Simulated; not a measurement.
Reactions of C$_{2}$H$_{3}$ClF$_{2}$Si (`C=C[Si](F)(F)Cl`).

Calculated with an electronic-structure code (gas phase, PBE0-D4/def2-TZVP geometries, no zero-point term in ΔE). CCSD(T)/CBS is the MP2 limit (def2-TZVPP, def2-QZVPP) plus CCSD(T) − MP2 in def2-TZVPP, frozen cores. This one scheme is used for every species. Double bonds are as drawn, so ΔE can hold a change between cis and trans. DFT in def2-TZVPP. def2 core potentials past Kr. For Br, I outer-core shells are correlated without core-valence functions, which leaves a few kJ/mol of doubt a bond. Scalar relativity is left out up to krypton. Each species was taken in one conformer, which may not be the lowest.

```
                                                                                 reaction  ωB97X-V (kcal/mol)  B2PLYP (kcal/mol)
`C=C[Si](F)(F)Cl` + `O[SiH](O)[SiH2][SiH3]` → `C=C[Si](F)(F)[SiH3]` + `O[SiH](O)[SiH2]Cl`                 8.7                8.6
                      `C=C[Si](F)(F)Cl` + `OC[SiH2]Cl` → `F[Si](F)(Cl)[SiH2]Cl` + `C=CCO`                 8.0                8.6
                   `C=C[Si](F)(F)Cl` + `C=CCN[SiH3]` → `C=CCN([SiH3])C=C` + `F[SiH](F)Cl`                 8.9                9.3
                                       `C=C[Si](F)(F)Cl` + HBr → `F[Si](F)(Cl)Br` + `C=C`               -16.6              -16.9
                            `C=C[Si](F)(F)Cl` + `O/C=C\I` → `F[Si](F)(Cl)I` + `C=C/C=C\O`               -19.6              -20.1
                                   `C=C[Si](F)(F)Cl` + `COCO` → `C=COCOC` + `F[SiH](F)Cl`                14.2               14.4
```

(1) Give the CCSD(T)/CBS values in the same order. (Best estimate.)

Largest T1 diagnostic: 0.013, for `O[SiH](O)[SiH2][SiH3]`.

Answers

(1) The calculation gave: 9.1, 8.7, 9.4, -17.3, -19.5, 15.9 kcal/mol.

Wall-clock times of runs on species here (2 to 18 atoms): PBE0-D4/def2-TZVPP single point (18 runs), 0.5 to 7.5 s each on 2 to 4 threads, plus one NVIDIA H100 GPU for 3 of the runs; PBE0-D4/def2-TZVP vibrational analysis (11 runs), 3.5 s to 4.2 min each on 2 to 4 threads. They ran on various AMD EPYC and Arm Neoverse processors (where recorded). Some hosts and some GPUs were shared, and the program was a development build.
